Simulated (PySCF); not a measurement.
## Finite-field polarisability of B⁺ (boron, charge +1)

[He] 2s2, closed-shell 1S. Computed with PySCF 2.14 in aug-cc-pVQZ, with no relativity, point nucleus. Frozen: 1s2. Energy changes in a uniform field (μhartree):

| axis | F (au) | HF | MP2 | CCSD | CCSD(T) |
| --- | --- | --- | --- | --- | --- |
| x | 0.0042 | -100.290 | -94.740 | -85.228 | -85.228 |
| x | 0.0084 | -401.215 | -379.021 | -341.003 | -341.003 |

**Question.** Derive α along x at CCSD(T) from the two fields.

**Answer.** With ΔE = −αF²/2 − γF⁴/24, α = −(16 ΔE(F) − ΔE(2F))/(6F²) = 9.662 bohr³.

**Question.** And the mean polarisability at each level?

**Answer.** HF 11.37, MP2 10.74, CCSD 9.662, CCSD(T) 9.662 bohr³.
